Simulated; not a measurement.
Values are calculated unless marked as measured or tabulated.
Species: Pd4+. Configuration: [Kr] 4d6.

Code: a radial shooting solver on a logarithmic mesh with Libxc functionals. Model: scalar-relativistic Kohn-Sham, r2SCAN, spin-polarised, spherical densities, finite nucleus; open shells are filled with parallel spins first (spin-orbit coupling, left out, can overturn this in heavy ions); meta-GGA in the generalised Kohn-Sham scheme; Fermi nuclear charge, rms radius 4.5318 fm.

Energy parts (hartree):
part                        energy
total                  -5042.47949
kinetic                 5230.68714
electron-nucleus      -12094.20726
Hartree                 1963.64516
exchange-correlation    -142.60455

Orbitals (lengths in bohr, moments of r in powers of bohr; <r^-3> diverges for s and p1/2; r(max) is where P^2 peaks):
orbital  occ.  eigenvalue (hartree)  <r^-3>      <r>   r(max)
1s up       1             -892.0483       -  0.03186  0.02066
1s down     1             -892.0491       -  0.03186  0.02066
2s up       1             -132.6537       -   0.1383   0.1167
2s down     1             -132.6090       -   0.1383   0.1167
2p up       3             -119.0521    3504   0.1206  0.09343
2p down     3             -119.0192    3505   0.1206  0.09342
3s up       1             -25.92249       -   0.3783   0.3411
3s down     1             -25.91141       -   0.3783   0.3413
3p up       3             -21.41824   621.3   0.3780   0.3345
3p down     3             -21.40222   620.2   0.3780   0.3347
3d up       5             -14.28983   84.17   0.3574   0.2827
3d down     5             -14.25578   84.05   0.3574   0.2831
4s up       1              -5.42270       -   0.9366   0.8507
4s down     1              -5.25765       -   0.9333   0.8464
4p up       3              -4.10926   102.3    1.016   0.9048
4p down     3              -3.93638   103.9    1.013   0.9006
4d up       5              -2.18037   9.694    1.240    1.040
4d down     1              -2.00543   9.680    1.253    1.038

The highest occupied level is 4d down at -54.570 eV. The density falls to 0.001 e/bohr^3 at r = 2.91 bohr. Spin moment in Bohr magnetons: 4. The spin density at the nucleus is -4.346 e/bohr^3 (1s 0.002, 2s -2.588, 3s 2.078, 4s -3.838). For comparison, the ionisation energy in NIST's Atomic Spectra Database is 61 eV (theoretical). In exact Kohn-Sham theory the highest level is minus the ionisation energy, but local and semilocal functionals leave it too shallow, through self-interaction and a potential that decays too fast; potentials with the right tail come closer. Summed over all electrons, <r^2> = 22.79 bohr^2, which gives a Langevin (diamagnetic) susceptibility term of -18 x 10^-6 cm^3/mol.

Run on one thread of a shared host, so times are rough (Arm Neoverse V2): 0.16 s of CPU time, 0.16 s wall, 12 iterations on 2189 mesh points.
